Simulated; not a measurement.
The numbers below are computed, except where a source is named.
Species: Pu65+. Configuration: [Ar] 3d10 5s1 (not the ground configuration). Level of theory: scalar-relativistic Kohn-Sham, RPBE, spin-polarised, spherical densities, finite nucleus; open shells are filled with parallel spins first (spin-orbit coupling, left out, can overturn this in heavy ions); Fermi nuclear charge, rms radius 5.8948 fm (a radial shooting solver on a logarithmic mesh with Libxc functionals).

Unscreened Slater integrals over Kohn-Sham orbitals (cm^-1). They are taken over the spin-up orbitals. Empty in this configuration: 4s.

| integral | value |
|---|---|
| F0(5s,5s) | 430960 |
| F0(5s,3d) | 580180 |
| G2(5s,3d) | 32347 |
| F0(5s,3p) | 573370 |
| G1(5s,3p) | 31850 |
| F0(5s,3s) | 575080 |
| G0(5s,3s) | 23696 |
| F0(5s,4s) | 509860 |
| G0(5s,4s) | 40832 |
| F0(3d,3d) | 1525300 |
| F2(3d,3d) | 784210 |
| F4(3d,3d) | 506270 |
| F0(3d,3p) | 1427400 |
| F2(3d,3p) | 686240 |
| G1(3d,3p) | 743490 |
| G3(3d,3p) | 494400 |
| F0(3d,3s) | 1447600 |
| G2(3d,3s) | 610370 |
| F0(3d,4s) | 889560 |
| G2(3d,4s) | 89855 |
| F0(3p,3p) | 1372000 |
| F2(3p,3p) | 683560 |
| F0(3p,3s) | 1386200 |
| G1(3p,3s) | 905490 |
| F0(3p,4s) | 873720 |
| G1(3p,4s) | 92771 |
| F0(3s,3s) | 1403900 |
| F0(3s,4s) | 877770 |
| G0(3s,4s) | 70972 |
| F0(4s,4s) | 714550 |

The calculation behind this took 0.17 s (wall time) on one thread (processor not recorded).
